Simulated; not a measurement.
CH5O2Si, SMILES `C[SiH]([O])O` radical at its PBE0-D4/def2-TZVP geometry, where that method's forces vanish. Charge 0, multiplicity 2.

```xyz
9

C     0.8616    0.4052    0.8265
Si   -0.4024   -0.4254   -0.2423
O     0.1590   -1.8356   -0.8927
O    -0.8985    0.7025   -1.3223
H     1.1935   -0.2667    1.6191
H     0.4359    1.3055    1.2747
H     1.7273    0.6987    0.2291
H    -1.5552   -1.0187    0.5077
H    -1.5211    0.4346   -1.9999
```

Question: What forces (eV/Å) does PBE-D4/def2-TZVPP give on these atoms? (An estimate is asked.)

Answer: Computed: 
```
C1   0.079  0.120  0.210
Si2  0.410 -0.595 -0.437
O3  -0.114  0.069  0.198
O4   0.041  0.588  0.102
H5   0.047 -0.135  0.130
H6  -0.097  0.177  0.086
H7   0.128  0.021 -0.151
H8  -0.221 -0.118  0.194
H9  -0.273 -0.126 -0.332
```

Wall-clock times of runs on this molecule (9 atoms): PBE-D4/def2-TZVPP single point, 4.3 s; PBE0-D4/def2-TZVP vibrational analysis, 76 s. They ran on 4 threads of AMD EPYC 7B13. The hosts were shared with other jobs. The program was a development build.
